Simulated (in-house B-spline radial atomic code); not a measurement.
Inner levels of copernicium as electrons are removed. A shift is the extra binding of the orbital against the neutral atom ([Rn] 5f14 6d10 7s2). The density at the nucleus is averaged over the nuclear charge. Computed with a B-spline radial code for spherical atoms: Dirac-Hartree-Fock, jj configuration that fills j = l - 1/2 first, finite nuclei.

For ions that NIST doesn't list, the configuration is carried over from the isoelectronic series.

A number in brackets counts the electrons of a j subshell.

```csv
ion,configuration,shift of 4p3/2 (eV),shift of 2s1/2 (eV),shift of 3s1/2 (eV),radius of 4p3/2 (bohr),radius of 2s1/2 (bohr),radius of 3s1/2 (bohr),Σ<r²> (bohr²),change of density at nucleus (bohr⁻³)
Cn53+,[Kr] 4d10 4f5/2(6) 4f7/2(7),2093.16,2313.76,2247.22,0.25995,0.040247,0.10644,2.4074,-120090
Cn54+,[Kr] 4d10 4f5/2(6) 4f7/2(6),2180.03,2422.14,2355.6,0.25896,0.040248,0.10641,2.3181,-117162
Cn55+,[Kr] 4d10 4f5/2(6) 4f7/2(5),2267.69,2531.94,2465.32,0.25797,0.040249,0.10639,2.2311,-114154
Cn56+,[Kr] 4d10 4f5/2(6) 4f7/2(4),2356.12,2643.17,2576.36,0.25698,0.04025,0.10636,2.1463,-111066
Cn57+,[Kr] 4d10 4f5/2(6) 4f7/2(3),2445.32,2755.83,2688.73,0.256,0.040251,0.10633,2.0637,-107898
Cn58+,[Kr] 4d10 4f5/2(6) 4f7/2(2),2535.3,2869.92,2802.43,0.25501,0.040252,0.1063,1.9832,-104650
Cn59+,[Kr] 4d10 4f5/2(6) 4f7/2(1),2626.04,2985.43,2917.43,0.25403,0.040253,0.10627,1.9047,-101322
Cn60+,[Kr] 4d10 4f5/2(6),?,?,?,?,?,?,?,?
Cn61+,[Kr] 4d10 4f5/2(5),2811.59,3223.22,3153.43,0.25201,0.040254,0.1062,1.7552,-94193.1
Cn62+,[Kr] 4d10 4f5/2(4),2906.41,3345.55,3274.43,0.25099,0.040255,0.10616,1.6841,-90389.6
Cn63+,[Kr] 4d10 4f5/2(3),3001.98,3469.34,3396.76,0.24996,0.040256,0.10611,1.6146,-86499.6
Cn64+,[Kr] 4d10 4f5/2(2),?,?,?,?,?,?,?,?
Cn65+,[Kr] 4d10 4f5/2(1),3195.39,3721.34,3645.34,0.24792,0.040258,0.10603,1.4806,-78467.2
Cn66+,[Kr] 4d10,?,?,?,?,?,?,?,?
Cn67+,[Kr] 4d3/2(4) 4d5/2(5),3382.17,3980.51,3890.33,0.2461,0.040256,0.10592,1.3396,-69130
Cn68+,[Kr] 4d3/2(4) 4d5/2(4),3471.66,4112.63,4009.96,0.24531,0.040252,0.10586,1.2643,-63859.3
Cn69+,[Kr] 4d3/2(4) 4d5/2(3),3561.7,4245.9,4130.49,0.24451,0.040249,0.1058,1.1904,-58514.4
Cn70+,[Kr] 4d3/2(4) 4d5/2(2),3652.28,4380.32,4251.92,0.24373,0.040245,0.10574,1.1176,-53093.2
Cn71+,[Kr] 4d3/2(4) 4d5/2(1),3743.41,4515.89,4374.24,0.24294,0.040241,0.10567,1.046,-47597.4
```

Q: Fill in the row of Cn60+.

A: shift of 4p3/2 (eV): 2717.54; shift of 2s1/2 (eV): 3102.37; shift of 3s1/2 (eV): 3033.75; radius of 4p3/2 (bohr): 0.25305; radius of 2s1/2 (bohr): 0.040253; radius of 3s1/2 (bohr): 0.10623; Σ<r²> (bohr²): 1.8282; change of density at nucleus (bohr⁻³): -97914.2.

Q: Fill in the row of Cn64+.

A: shift of 4p3/2 (eV): 3098.31; shift of 2s1/2 (eV): 3594.61; shift of 3s1/2 (eV): 3520.39; radius of 4p3/2 (bohr): 0.24894; radius of 2s1/2 (bohr): 0.040257; radius of 3s1/2 (bohr): 0.10607; Σ<r²> (bohr²): 1.5468; change of density at nucleus (bohr⁻³): -82526.7.

Q: Fill in the row of Cn66+.

A: shift of 4p3/2 (eV): 3293.22; shift of 2s1/2 (eV): 3849.54; shift of 3s1/2 (eV): 3771.6; radius of 4p3/2 (bohr): 0.2469; radius of 2s1/2 (bohr): 0.040259; radius of 3s1/2 (bohr): 0.10598; Σ<r²> (bohr²): 1.416; change of density at nucleus (bohr⁻³): -74324.5.

Cost: 20 timed runs behind this needed 0.34 to 2.6 s of wall time each (median 0.67 s), on one thread (processor not recorded).
